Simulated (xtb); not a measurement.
xtb input (GFN2-xTB):

```bash
xtb mol.xyz --gfn 2 --ohess tight --chrg -1 --uhf 0
```
mol.xyz:
```
3

Ge     1.71701761     0.46421921     0.03201784
Ge    -0.44793118     0.44989431     0.02387279
H     -1.28907100    -0.81276170    -0.01674862
```

Output:

```
           -------------------------------------------------
          |                Calculation Setup                |
           -------------------------------------------------

           -------------------------------------------------
          |                 G F N 2 - x T B                 |
           -------------------------------------------------

        Reference                      10.1021/acs.jctc.8b01176
      * Hamiltonian:
        H0-scaling (s, p, d)           1.850000    2.230000    2.230000
        zeta-weighting                 0.500000
      * Dispersion:
        s8                             2.700000
        a1                             0.520000
        a2                             5.000000
        s9                             5.000000
      * Repulsion:
        kExp                           1.500000    1.000000
        rExp                           1.000000
      * Coulomb:
        alpha                          2.000000
        third order                    shell-resolved
        anisotropic                    true
        a3                             3.000000
        a5                             4.000000
        cn-shift                       1.200000
        cn-exp                         4.000000
        max-rad                        5.000000

          ...................................................
          :                      SETUP                      :
          :.................................................:
          :  # basis functions                  21          :
          :  # atomic orbitals                  19          :
          :  # shells                            7          :
          :  # electrons                        10          :
          :  max. iterations                   250          :
          :  Hamiltonian                  GFN2-xTB          :
          :  restarted?                      false          :
          :  GBSA solvation                  false          :
          :  PC potential                    false          :
          :  electronic temp.          300.0000000     K    :
          :  accuracy                    1.0000000          :
          :  -> integral cutoff          0.2500000E+02      :
          :  -> integral neglect         0.1000000E-07      :
          :  -> SCF convergence          0.1000000E-05 Eh   :
          :  -> wf. convergence          0.1000000E-03 e    :
          :  Broyden damping             0.4000000          :
          :  net charge                         -1          :
          :  unpaired electrons                  0          :
          ...................................................

 iter      E             dE          RMSdq      gap      omega  full diag
   1     -4.4492739 -0.444927E+01  0.199E+01    1.26       0.0  T
   2     -4.4323602  0.169138E-01  0.109E+01    1.17       1.0  T
   3     -3.6017562  0.830604E+00  0.186E+01    1.96       1.0  T
   4     -4.4491379 -0.847382E+00  0.357E+00    1.18       1.0  T
   5     -4.4419744  0.716354E-02  0.215E+00    1.16       1.0  T
   6     -4.4524406 -0.104662E-01  0.137E+00    1.22       1.0  T
[...]
                 x           y           z       tot (Debye)
 q only:        0.872       1.270       0.018
   full:        0.608       0.876       0.005       2.710
molecular quadrupole (traceless):
                xx          xy          yy          xz          yz          zz
 q only:       -0.538      -3.029      -2.866      -0.074      -0.154       3.403
  q+dip:       -0.767      -3.194      -3.217      -0.091      -0.196       3.984
   full:       -3.059       1.615      -1.007       0.044      -0.116       4.066

           -------------------------------------------------
          |                Geometry Summary                 |
           -------------------------------------------------

      molecular mass/u    :      146.2630411
   center of mass at/Å    :        0.3726727       0.6149375       0.0317137
  moments of inertia/u·Å² :        0.4526324E+01   0.1864190E+03   0.1909453E+03
rotational constants/cm⁻¹ :        0.3724354E+01   0.9042874E-01   0.8828514E-01

 * 1 selected distances

     #   Z          #   Z                                           value/Å
     1  32 Ge       2  32 Ge                                      2.2657296 (max)

 * 1 distinct bonds (by element types)

   Z      Z             #   av. dist./Å        max./Å        min./Å
  32 Ge  32 Ge          1     2.2657296     2.2657296     2.2657296

           -------------------------------------------------
          |               Frequency Printout                |
           -------------------------------------------------
 projected vibrational frequencies (cm⁻¹)
eigval :       -0.00    -0.00    -0.00    -0.00     0.00     0.00
eigval :      119.10   361.14   697.74
 reduced masses (amu)
   1:  1.01   2: 72.63   3: 71.13   4: 72.63   5: 71.87   6: 72.21   7:  3.22   8: 72.48
   9:  1.62
 IR intensities (km·mol⁻¹)
   1:360.20   2:  0.52   3: 13.20   4:  0.52   5:  4.99   6:  3.76   7:118.27   8:  3.37
   9:******
 Raman intensities (Ä⁴*amu⁻¹)
   1:  0.00   2:  0.00   3:  0.00   4:  0.00   5:  0.00   6:  0.00   7:  0.00   8:  0.00
   9:  0.00
 output can be read by thermo (or use thermo option).
 writing <g98.out> molden fake output.
 recommended (thermochemical) frequency scaling factor: 1.0
           -------------------------------------------------
          |             Thermodynamic Functions             |
           -------------------------------------------------

c2v symmetry found (for desy threshold:  0.10E+00) used in thermo

          ...................................................
          :                      SETUP                      :
          :.................................................:
          :  # frequencies                           3      :
          :  # imaginary freq.                       0      :
          :  linear?                             false      :
          :  only rotor calc.                    false      :
          :  symmetry                              c2v      :
          :  rotational number                       2      :
          :  scaling factor                  1.0000000      :
          :  rotor cutoff                   50.0000000 cm⁻¹ :
          :  imag. cutoff                  -20.0000000 cm⁻¹ :
          :.................................................:

    mode    ω/cm⁻¹     T·S(HO)/kcal·mol⁻¹    T·S(FR)/kcal·mol⁻¹   T·S(vib)
   ------------------------------------------------------------------------
       1    119.10    -0.92871 ( 96.99%)    -0.79910 (  3.01%)    -0.92480
   ------------------------------------------------------------------------

   temp. (K)  partition function   enthalpy   heat capacity  entropy
                                   cal/mol     cal/K/mol   cal/K/mol   J/K/mol
 298.15  VIB   2.87                  728.811      4.291      4.528
         ROT  0.153E+05              888.752      2.981     22.133
         INT  0.440E+05             1617.564      7.272     26.662
         TR   0.171E+28             1481.254      4.968     40.833
Note: The following floating-point exceptions are signalling: IEEE_DENORMAL
normal termination of xtb
         TOT                        3098.8176    12.2399    67.4944   282.3965

       T/K    H(0)-H(T)+PV         H(T)/Eh          T*S/Eh         G(T)/Eh
   ------------------------------------------------------------------------
    298.15    0.493828E-02    0.762192E-02    0.320688E-01   -0.244468E-01
   ------------------------------------------------------------------------

         :::::::::::::::::::::::::::::::::::::::::::::::::::::
         ::                  THERMODYNAMIC                  ::
         :::::::::::::::::::::::::::::::::::::::::::::::::::::
         :: total free energy          -4.481201257887 Eh   ::
         ::.................................................::
         :: total energy               -4.456754413171 Eh   ::
         :: zero point energy           0.002683635444 Eh   ::
         :: G(RRHO) w/o ZPVE           -0.027130480160 Eh   ::
         :: G(RRHO) contrib.           -0.024446844716 Eh   ::
         :::::::::::::::::::::::::::::::::::::::::::::::::::::

optimized geometry written to: xtbopt.xyz

           -------------------------------------------------
          | TOTAL ENERGY               -4.456754413171 Eh   |
          | TOTAL ENTHALPY             -4.449132497595 Eh   |
          | TOTAL FREE ENERGY          -4.481201257887 Eh   |
          | GRADIENT NORM               0.000284279032 Eh/α |
          | HOMO-LUMO GAP               1.179649433214 eV   |
           -------------------------------------------------

------------------------------------------------------------------------
------------------------------------------------------------------------
 total:
 SCF:
 ANC optimizer:
 analytical hessian:
```

It need not be the lowest isomer of its formula. Whether it binds its extra electron was not tested at this geometry.
